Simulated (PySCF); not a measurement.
Choosing a molecule for a target property.

Species are written as SMILES; each is one conformer at its optimised geometry, gas phase, non-relativistic unless stated. Electronic properties by PySCF.

The conformers computed, where there is a choice (atom-mapped SMILES and torsion angles):
- `[F:1][Si@H:2]([Cl:3])[C:4]1=[C:5]([Cl:6])[CH2:7][CH2:8]1`: F1–Si2–C4–C5 -173°
- `[CH2:1]=[CH:2][CH2:3][SiH2:4][F:5]`: C1–C2–C3–Si4 -108°, C2–C3–Si4–F5 -179°
- `[CH3:1][NH:2][C:3]([CH3:4])=[O:5]`: C1–N2–C3–C4 180°
- `[CH3:1][CH2:2][CH2:3][SH:4]`: C1–C2–C3–S4 -179°, H–S4–C3–C2 -61°
- `[CH3:1][C:2]([CH3:3])=[P:4][PH2:5]`: H–P5–P4–C2 -93°, H–P5–P4–C2 175°
- `[CH2:1]=[CH:2][C:3]([F:4])([F:5])[F:6]`: C1–C2–C3–F4 0°

Question: Wanted: electronic spatial extent ⟨r²⟩ about the centre of nuclear charge above 1600 bohr² (CAM-B3LYP/def2-SVPD) and HOMO–LUMO gap below 9.3 eV (CAM-B3LYP/def2-SVPD), at GFN2-xTB geometries. Which candidate meets both?
A. `C=CC[SiH2]F` (C3H7FSi)
B. `N#Cc1ccnc(C#N)n1` (C6H2N4)
C. `CC(C)=PP` (C3H8P2)
D. `F[Si@H](Cl)C1=C(Cl)CC1` (C4H5Cl2FSi)
E. `CNC(C)=O` (C3H7NO)
F. `CCCS` (C3H8S)
G. `C=CC(F)(F)F` (C3H3F3)

Answer: D. Computed values:
```csv
species,electronic spatial extent ⟨r²⟩ about the centre of nuclear charge,HOMO–LUMO gap
CNC(C)=O (C3H7NO),455 bohr²,9.87 eV
C=CC(F)(F)F (C3H3F3),490 bohr²,10.54 eV
CCCS (C3H8S),560 bohr²,9.13 eV
C=CC[SiH2]F (C3H7FSi),733 bohr²,9.53 eV
CC(C)=PP (C3H8P2),821 bohr²,7.45 eV
N#Cc1ccnc(C#N)n1 (C6H2N4),1414 bohr²,8.17 eV
F[Si@H](Cl)C1=C(Cl)CC1 (C4H5Cl2FSi),1802 bohr²,8.87 eV
```

Question: Wanted: static isotropic polarisability between 45 au and 61 au (CAM-B3LYP/def2-SVPD) and dipole moment above 2 D (CAM-B3LYP/def2-SVPD), at GFN2-xTB geometries. Which candidate meets both?
A. `C=CC[SiH2]F` (C3H7FSi)
B. `CNC(C)=O` (C3H7NO)
C. `F[Si@H](Cl)C1=C(Cl)CC1` (C4H5Cl2FSi)
D. `CCCS` (C3H8S)
E. `N#Cc1ccnc(C#N)n1` (C6H2N4)
F. `C=CC(F)(F)F` (C3H3F3)

Answer: B. Computed values:
| species | static isotropic polarisability | dipole moment |
| --- | --- | --- |
| C=CC(F)(F)F (C3H3F3) | 39.7 au | 2.67 D |
| CNC(C)=O (C3H7NO) | 49.5 au | 3.97 D |
| CCCS (C3H8S) | 60.1 au | 1.82 D |
| C=CC[SiH2]F (C3H7FSi) | 62.4 au | 1.65 D |
| N#Cc1ccnc(C#N)n1 (C6H2N4) | 89.0 au | 5.51 D |
| F[Si@H](Cl)C1=C(Cl)CC1 (C4H5Cl2FSi) | 95.2 au | 2.11 D |

Question: Wanted: smallest rotational constant between 1.6 GHz and 2 GHz (GFN2-xTB) and lowest triplet excitation (Tamm–Dancoff) below 5.3 eV (TDA CAM-B3LYP/def2-SVPD), at GFN2-xTB geometries. Which candidate meets both?
A. `CCCS` (C3H8S)
B. `CC(=O)NC` (C3H7NO)
C. `C=CC(F)(F)F` (C3H3F3)
D. `CC(C)=PP` (C3H8P2)
E. `C1C(=C([Si@H](F)Cl)C1)Cl` (C4H5Cl2FSi)
F. `C=CC[SiH2]F` (C3H7FSi)

Answer: F. Computed values:
| species | smallest rotational constant | lowest triplet excitation (Tamm–Dancoff) |
| --- | --- | --- |
| C1C(=C([Si@H](F)Cl)C1)Cl (C4H5Cl2FSi) | 0.598 GHz | 3.81 eV |
| CC(C)=PP (C3H8P2) | 1.488 GHz | 2.61 eV |
| C=CC[SiH2]F (C3H7FSi) | 1.638 GHz | 4.34 eV |
| CCCS (C3H8S) | 2.279 GHz | 5.09 eV |
| C=CC(F)(F)F (C3H3F3) | 2.867 GHz | 4.47 eV |
| CC(=O)NC (C3H7NO) | 2.921 GHz | 5.42 eV |

Run times: 7 timed runs behind this (TDDFT CAM-B3LYP/def2-SVPD; inputs of 9 to 13 atoms) needed 16 s to 2.9 min of wall time each (median 36 s), on one thread of Arm Neoverse N1 or Intel Xeon at 2.5 GHz (where recorded). Some hosts were shared with other jobs.
